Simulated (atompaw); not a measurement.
Plane-wave convergence, PAW (atompaw) potential for V

| Quantity | Value |
| --- | --- |
| Element | V |
| Generator | atompaw 4.2.0.5 |
| Type | PAW |
| Functional | PBE |
| Relativity | scalar-relativistic |
| Frozen core | [Ne] |
| Valence charge | 13 |
| Reference configuration | 3s2 3p6 3d3 4s1 4p0 (charge +1) |
| Partial waves | 3s (bound); 4s (bound); 3p (bound); 4p (bound, empty); 3d (bound); 3d channel at 2.5 Ry |
| Local potential | troulliermartins scheme with l = 3 at 0 Ry, radius 1.70 bohr |
| Core correction | smooth core density matched at 1.55 bohr |
| Augmentation charge | sinc compensation charge, radius 1.40 bohr; PAW radius 1.95 bohr; waves and projectors: bloechl |

The pseudo-atom Hamiltonian at the reference potential is diagonalised in spherical Bessel functions j_l(qr) that vanish at 20 bohr, with q² up to the cutoff. All-electron valence levels (Ry): 3s -5.7208, 4s -0.8012, 3p -3.7963, 4p -0.5023, 3d -0.9285.

Q: How do the lowest levels (Ry) of each channel move with the cutoff, and are there ghosts?

A:

```json
{"cutoff (Ry)": "8", "s #1": "-4.8046", "s #2": "-0.7319", "p #1": "-2.2936", "p #2": "-0.3774", "p #3": "-0.1220", "d #1": "-0.3421", "f #1": "-0.0614", "Σ f·Δε (mRy)": "12676.7"}
{"cutoff (Ry)": "15", "s #1": "-5.5573", "s #2": "-0.7901", "p #1": "-3.2996", "p #2": "-0.4562", "p #3": "-0.1429", "d #1": "-0.5445", "f #1": "-0.0615", "Σ f·Δε (mRy)": "4470.1"}
{"cutoff (Ry)": "30", "s #1": "-5.7167", "s #2": "-0.8008", "p #1": "-3.7680", "p #2": "-0.4980", "p #3": "-0.1536", "d #1": "-0.8623", "f #1": "-0.0615", "Σ f·Δε (mRy)": "376.7"}
{"cutoff (Ry)": "45", "s #1": "-5.7182", "s #2": "-0.8009", "p #1": "-3.7957", "p #2": "-0.5022", "p #3": "-0.1547", "d #1": "-0.9235", "f #1": "-0.0615", "Σ f·Δε (mRy)": "24.0"}
{"cutoff (Ry)": "70", "s #1": "-5.7207", "s #2": "-0.8012", "p #1": "-3.7961", "p #2": "-0.5023", "p #3": "-0.1547", "d #1": "-0.9285", "f #1": "-0.0615", "Σ f·Δε (mRy)": "1.6"}
{"cutoff (Ry)": "100", "s #1": "-5.7208", "s #2": "-0.8012", "p #1": "-3.7963", "p #2": "-0.5023", "p #3": "-0.1547", "d #1": "-0.9285", "f #1": "-0.0615", "Σ f·Δε (mRy)": "0.0"}
{"cutoff (Ry)": "400", "s #1": "-5.7208", "s #2": "-0.8012", "p #1": "-3.7963", "p #2": "-0.5023", "p #3": "-0.1547", "d #1": "-0.9285", "f #1": "-0.0615", "Σ f·Δε (mRy)": "0.0"}
```

Result: no extra level below or beside the all-electron valence levels (s, p, d, f tested); 10 mRy is reached at 50 Ry and 1 mRy at 80 Ry.

Cost: the atompaw run behind this took 1.8 s of wall time on one thread (processor not recorded).
